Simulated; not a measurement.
Spin polarisation of the 5f13 shell in neutral mendelevium. Start: [Rn] 5f(up 6.5, down 6.5) 7s2; electrons of 5f are moved from spin down to spin up, other shells keep equal spins. Calculated with a radial shooting solver on a logarithmic mesh with Libxc functionals: scalar-relativistic Kohn-Sham, PBE, spin-polarised, spherical densities, point nucleus. Estimate the energy gained and the exchange splitting at a moment of 1 Bohr magnetons.

Answer. At moment 1 the spin-polarisation energy is -0.144 eV and the 5f exchange splitting 0.575 eV, that is 0.575 eV per Bohr magneton; E = -I m^2/4 would give I = 0.575 eV.

Run times: two timed runs behind this needed 0.55 s of wall time each, on one thread (processor not recorded).
